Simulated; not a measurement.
A nudged elastic band was laid between two geometries of C₂H₄AlNO (9 atoms, charge 0, multiplicity 1).

Level of theory: RKS PBE0-D4/6-31G.

| Item | Value |
| --- | --- |
| movable images | 5 |
| climbing image | yes |
| spring | 5.0 eV/Å² |
| optimiser | quadratic models (default) |
| start path | IDPP |
| force threshold | 0.05 eV/Å |
| iteration limit | 60 |
| end points | relaxed |

Initial state:

```xyz
9
Properties=species:S:1:pos:R:3
N 0.469 2.174 -1.111
C 0.715 0.983 -0.873
C 1.082 -0.222 -0.470
O 0.375 -0.992 0.414
Al -1.077 -1.175 1.341
H -0.118 2.417 -1.917
H 1.990 -0.672 -0.850
H -2.265 -0.116 1.142
H -1.083 -2.442 2.309
```

Final state:

```xyz
9
Properties=species:S:1:pos:R:3
N 0.528 2.705 -0.958
C 0.445 1.483 -0.794
C 0.497 0.187 -0.536
O -0.271 -0.391 0.435
Al -0.618 -1.852 1.291
H -0.092 3.173 -1.628
H 1.156 -0.450 -1.121
H 0.189 -3.177 0.881
H -1.745 -1.724 2.412
```

(1) Which bonds break or form, and what moves?

(2) Give the energies along the band, and the barrier.

(3) What is the geometry of the highest image?

(4) What are the harmonic wavenumbers there?

The band took 9 iterations and roughly 2.3 core-minutes.

Results:

(1) No bond is made or broken. The dihedral H7–C3–O4–Al5 goes from -173 to 6°.

(2) It converged. The highest image is number 3 of 0 to 6, 0.092 eV above the ends, which have the same energy within 2 meV. A vibrational analysis at the climbing image gives one clearly imaginary mode, 90i cm⁻¹: a first-order saddle point. Limits of this set-up: no polarisation functions.

```
image  path coordinate (Å)  energy (eV)  dihedral H7–C3–O4–Al5 (°)
    0                 0.00        0.000                       -173
    1                 0.85        0.019                       -149
    2                 1.69        0.066                       -116
    3                 2.54        0.092                        -80
    4                 3.39        0.067                        -48
    5                 4.24        0.022                        -21
    6                 5.09        0.002                          6
```

(3) 
```xyz
9
Properties=species:S:1:pos:R:3
N 1.421 2.363 -0.401
C 1.022 1.197 -0.533
C 0.752 -0.092 -0.631
O 0.168 -0.819 0.379
Al -1.301 -1.526 0.959
H 0.812 3.137 -0.690
H 1.021 -0.634 -1.531
H -2.646 -1.340 0.102
H -1.160 -2.331 2.329
```

(4) 90i, 90, 122, 253, 345, 524, 538, 599, 658, 738, 781, 909, 1043, 1115, 1308, 1443, 1891, 1938, 2166, 3229, 3420 cm⁻¹.

The run took 2.3 min on 1 thread of Arm Neoverse V1, on a shared host, peak memory 0.13 GiB.
